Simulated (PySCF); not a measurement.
## Structure elucidation problem

The spectra below were simulated for a compound C$_{2}$H$_{14}$N$_{2}$O$_{2}$Si$_{3}$.

$^{1}$H NMR (400 MHz, computed): δ 5.32 (s, 3H), 4.97 (s, 2H), 1.10 (t, 3H), 0.74 (br s, 4H), 0.52 (q, 2H).

$^{13}$C{$^{1}$H} NMR (computed): δ 13.2 (CH2), 10.2 (CH3).

Level of theory: coordinates at the GFN2-xTB level, NMR shieldings at PBE0/pcSseg-1/GIAO, in PySCF (one conformer, one averaged value for each set of equivalent atoms, no relativistic terms, in vacuum).

δ = σ(ref) − σ, references computed at the same level: $^{1}$H (σ = 31.72 ppm), $^{13}$C (σ = 186.93 ppm) against TMS.

Question: Propose a structure and justify it.

Answer: 
- The formula gives 0 degrees of unsaturation.
- 2 carbon signals for 2 carbons: no two carbons are equivalent.
- Carbon types of the structure: 1 × CH2, 1 × CH3, leaving 9 H on heteroatoms.
- δC 13.2: sp3 CH2 bonded to Si.
- δC 10.2: methyl carbon; a saturated carbon with 1 carbon neighbour and no heteroatom attached.
- δH 5.32: hydrogen on a silicon bonded to O.
- δH 4.97: hydrogen on a silicon bonded to 2 O.
- δH 1.10: hydrogen on a methyl carbon.
- δH 0.74: hydrogen on a nitrogen bonded to Si; labile proton, position sensitive to the medium.
- δH 0.52: hydrogen on an sp3 CH2 bonded to Si; an electropositive neighbour shields it, as in TMS itself.

Structure: SMILES CC[Si](N)(N)O[SiH2]O[SiH3].

The shifts were computed for this structure.

Exchangeable OH/NH protons stand at their gas-phase positions; hydrogen bonding in a real sample shifts them, mostly to higher δ. Shifts are as computed. Against solution values, carbons near 30 ppm lie about +3 ppm off and those near 130 ppm about +5 ppm. Of 1309 compounds with measured shifts, 239 miss one by over three times the rms of a fit or turn the order of signals round; such compounds aren't used in these exercises. No couplings were computed; multiplicities are counted from neighbouring protons, with m where these are inequivalent, close in shift, in a saturated or five-membered ring or joined by F or P, and br s for small geminal =CH2 splittings.

Timing: the PBE0/pcSseg-1 NMR shielding run behind this (23 atoms in its input) took 2.3 min on one thread of Arm Neoverse N1, with a peak memory of 1.1 GiB. The host was shared with other jobs.
